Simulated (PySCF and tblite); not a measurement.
5 regioisomers of C₅HBClFN₂:

```json
{"isomer": "A", "SMILES": "[N:1]#[C:2][c:3]1[b:4][n:5][cH:6][c:7]([F:8])[c:9]1[Cl:10]"}
{"isomer": "B", "SMILES": "[N:1]#[C:2][c:3]1[cH:4][c:5]([Cl:6])[c:7]([F:8])[b:9][n:10]1"}
{"isomer": "C", "SMILES": "[N:1]#[C:2][c:3]1[cH:4][c:5]([Cl:6])[b:7][n:8][c:9]1[F:10]"}
{"isomer": "D", "SMILES": "[N:1]#[C:2][c:3]1[cH:4][n:5][b:6][c:7]([Cl:8])[c:9]1[F:10]"}
{"isomer": "E", "SMILES": "[N:1]#[C:2][c:3]1[n:4][b:5][cH:6][c:7]([F:8])[c:9]1[Cl:10]"}
```

Computed spectrum of one of them (conformer average at 298.15 K; GFN2-xTB geometries, energies CAM-B3LYP/pcSseg-1 (IEF-PCM, chloroform) (D3(BJ) added where defined), GIAO shieldings CAM-B3LYP/pcSseg-1 (IEF-PCM, chloroform); references on GFN2-xTB geometries), in ppm: ¹H (against TMS): 8.15 (1H). ¹³C (against TMS): 192.6 (1C), 168.7 (1C), 122.2 (1C), 109.3 (1C), 105.9 (1C). Of the H, only those on carbon are given.

Problem. Which isomer is it?

Solution. D. Signals are matched in order of shift, without assignment. After a straight-line scaling (slope 0.85 to 1.15) of computed carbon shifts, the largest errors are A 34.1 ppm (at 122.2), B 32.0 ppm (at 192.6), C 11.2 ppm (at 168.7), D 2.7 ppm (at 168.7), E 27.0 ppm (at 168.7). Assigned: ¹H (against TMS): 8.15 (H4, 1H). ¹³C (against TMS): 192.6 (C9), 168.7 (C4), 122.2 (C2), 109.3 (C7), 105.9 (C3). For comparison, at another level (GFN2-xTB geometries, energies PBE0/pcSseg-1 (D3(BJ) added where defined), GIAO shieldings PBE0/pcSseg-1) the isomers give: A: ¹H (against TMS): 7.88 (H6, 1H). ¹³C (against TMS): 162.6 (C7), 157.2 (C9), 148.2 (C6), 116.7 (C2), 85.9 (C3). ¹⁹F (against CFCl3): -136.8 (F8). ¹¹B (against BF3·OEt2): 60.2 (B4). ¹⁵N (against NH3): 334.2 (N1), 295.2 (N5). B: ¹H (against TMS): 7.38 (H4, 1H). ¹³C (against TMS): 156.1 (C5), 151.4 (C7), 138.0 (C4), 126.2 (C3), 120.2 (C2). ¹⁹F (against CFCl3): -136.7 (F8). ¹¹B (against BF3·OEt2): 53.5 (B9). ¹⁵N (against NH3): 316.3 (N1), 301.8 (N10). C: ¹H (against TMS): 8.57 (H4, 1H). ¹³C (against TMS): 170.3 (C4), 166.6 (C9), 117.5 (C2), 110.7 (C5), 95.9 (C3). ¹⁹F (against CFCl3): -44.0 (F10). ¹¹B (against BF3·OEt2): 55.6 (B7). ¹⁵N (against NH3): 324.8 (N1), 257.3 (N8). D: ¹H (against TMS): 7.79 (H4, 1H). ¹³C (against TMS): 185.8 (C9), 159.2 (C4), 117.5 (C2), 106.3 (C7), 105.9 (C3). ¹⁹F (against CFCl3): -69.4 (F10). ¹¹B (against BF3·OEt2): 60.1 (B6). ¹⁵N (against NH3): 328.2 (N1), 287.4 (N5). E: ¹H (against TMS): 5.92 (H6, 1H). ¹³C (against TMS): 181.1 (C7), 134.0 (C9), 133.2 (C3), 118.4 (C2), 95.1 (C6). ¹⁹F (against CFCl3): -61.4 (F8). ¹¹B (against BF3·OEt2): 62.6 (B5). ¹⁵N (against NH3): 328.5 (N1), 278.3 (N4).

Unscaled ¹⁹F and ¹⁵N shifts at such levels can be off by tens of ppm; differences between conformers or isomers are more reliable. Shifts are unscaled: against experiment ¹³C can be off by 15 ppm or more and ¹H by 0.8 ppm.


¹⁵N shifts are against a computed isolated NH3 molecule, about 20 ppm from the liquid.

Timing: the calculation behind this (11 atoms in its input) took 2.6 min of wall time on one thread of Arm Neoverse V1, with a peak memory of 0.95 GiB. The host was shared, so the time is rough.
